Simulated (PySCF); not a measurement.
# Predicted spectroscopic data

PySCF 2.14.0 with density-fitted response routines calculation with coordinates at the GFN2-xTB level and GIAO PBE0/pcSseg-1 shieldings; in vacuum, fast rotation and ring inversion assumed for equivalent nuclei, one conformer, relativity neglected.

Referencing at the same level of theory: $^{1}$H (σref 31.72) and $^{13}$C (σref 186.93) against TMS. Splittings of carbon signals by F and P are missing where no couplings were computed. Where no couplings were computed, multiplicities follow the n + 1 count of equivalent neighbours, and m marks all less simple cases (inequivalent or close neighbours, rings, F or P nearby). Acid and N–H amide carbonyl carbons lie up to 10 ppm further downfield in solution (hydrogen bonding). Shifts are as computed. Against solution values, carbons near 30 ppm lie about +3 ppm off and those near 130 ppm about +5 ppm (rms about the fit 2.1 ppm; single classes can miss by 10 ppm). Of 1328 compounds with measured shifts, 309 miss one by over three times the rms of a fit or turn the order of signals round; such compounds aren't used in these exercises. Signals without a measured value on file couldn't be tested in this way; 1H shifts scatter by 0.2 ppm about their fit, and single ones miss by 0.5 ppm. OH and NH positions are gas-phase values without hydrogen bonding to other molecules.

Compound 1 (C₅H₁₃P). $^{1}$H NMR (600 MHz, computed): δ 1.29 (m, 4H), 1.13 (m, 6H), 0.97 (m, 3H). $^{13}$C{$^{1}$H} NMR (computed): δ 31.7 (CH2), 15.0 (CH3), 12.6 (CH3). Structure: `CCP(C)CC`.

Compound 2 (C₅H₉NO). $^{1}$H NMR (600 MHz, computed): δ 5.43 (m, 1H), 5.38 (m, 1H), 5.00 (br, 1H), 3.17 (d, 3H), 2.13 (s, 3H). $^{13}$C{$^{1}$H} NMR (computed): δ 170.4, 156.1, 118.9, 26.4, 22.8. Structure: SMILES C=C(C)C(=O)NC.

Timing: of two timed runs behind this (PBE0/pcSseg-1 NMR shielding; inputs of 16 to 19 atoms), the shorter took 21 s of wall time and the longer 24 s, on one thread of Arm Neoverse V2 or Intel Xeon Platinum 8488C. The hosts were shared with other jobs.
